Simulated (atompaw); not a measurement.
# phosphorus (P): PAW (atompaw) pseudisation with PBE, scalar-relativistic reference atom.

phosphorus, PAW, made with atompaw 4.2.0.5 (PBE, scalar-relativistic). Core [Ne], reference 3s2 3p2 (charge +1). Waves: 3s (bound): rc 2.10 bohr; 3s channel at -0.55 Ry: rc 2.10 bohr; 3p (bound): rc 2.10 bohr; 3p channel at 2.9 Ry: rc 2.10 bohr. Local part: vpsmatchnc scheme with l = 2 at 0 Ry, radius 1.70 bohr. Core correction: smooth core density matched at 1.60 bohr. Augmentation charge: sinc compensation charge, radius 1.65 bohr; PAW radius 2.10 bohr; waves and projectors: custom rrkj vanderbiltortho.

All-electron outer shells of the reference configuration (PBE, scalar-relativistic, ld1.x):

| shell | level (eV) | outermost node (bohr) | outermost maximum (bohr) |
| --- | --- | --- | --- |
| 3s | -23.29 | 0.65 | 1.56 |
| 3p | -14.22 | 0.64 | 1.76 |

Is a potential produced?

No. atompaw 4.2.0.5 stopped with "atompaw: The overlap operator has at least one negative eigenvalue!": the overlap operator built from these waves and projectors is not positive definite.

Cost: the atompaw run behind this lasted 0.46 s of wall time on one thread (processor not recorded).
